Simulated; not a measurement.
Dispersion coefficients C6 (hartree bohr^6) between ground-configuration atoms and ions, from the Casimir-Polder integral (3/pi) of alpha_A(iw) alpha_B(iw). Method: scalar-relativistic Kohn-Sham, exchange-only LDA, spin-polarised, spherical densities, finite nucleus; open shells are filled with parallel spins first (spin-orbit coupling, left out, can overturn this in heavy ions); Fermi nuclear charge, rms radius of each element as measured or else 0.836 A^(1/3) + 0.57 fm; computed with a radial shooting solver on a logarithmic mesh with Libxc functionals. Response by self-consistent Sternheimer equations with the Hartree and adiabatic exchange-only LDA kernel, the relativistic mass of each level held fixed and spin-orbit coupling left out. For heavy and open-shell atoms this level of theory can miss by tens of per cent.

\begin{tabular}{lrrrrrrr}
C6 & Sg & Sg+ & Sg2+ & Sg3+ & Sg4+ & Sg5+ & Sg6+ \\ \hline
Sg & 882.1 &  &  &  &  &  &  \\
Sg+ & 586.5 & 399.9 &  &  &  &  &  \\
Sg2+ & 393.2 & 272.9 & 189.0 &  &  &  &  \\
Sg3+ & 233.4 & 166.4 & 118.1 & 76.65 &  &  &  \\
Sg4+ & 162.3 & 118.1 & 85.27 & 56.90 & 43.05 &  &  \\
Sg5+ & 115.9 & 85.78 & 63.00 & 43.12 & 33.20 & 26.03 &  \\
Sg6+ & 84.65 & 63.67 & 47.50 & 33.29 & 26.05 & 20.73 & 16.73 \\
\end{tabular}

Static polarisabilities (bohr^3): Sg ([Rn] 5f14 6d4 7s2) 67.46, Sg+ ([Rn] 5f14 6d3 7s2) 36.70, Sg2+ ([Rn] 5f14 6d3 7s1) 22.25, Sg3+ ([Rn] 5f14 6d3) 11.34, Sg4+ ([Rn] 5f14 6d2) 6.997, Sg5+ ([Rn] 5f14 6d1) 4.506, Sg6+ ([Rn] 5f14) 3.003. The combination rule 2 Ca Cb / ((alpha_b/alpha_a) Ca + (alpha_a/alpha_b) Cb) gives 56.42 for Sg+-Sg6+, against 63.67 from the integral.

Cost: 7 timed runs behind this took 3.7 to 11 s of wall time each (median 4.5 s), on one thread (processor not recorded).
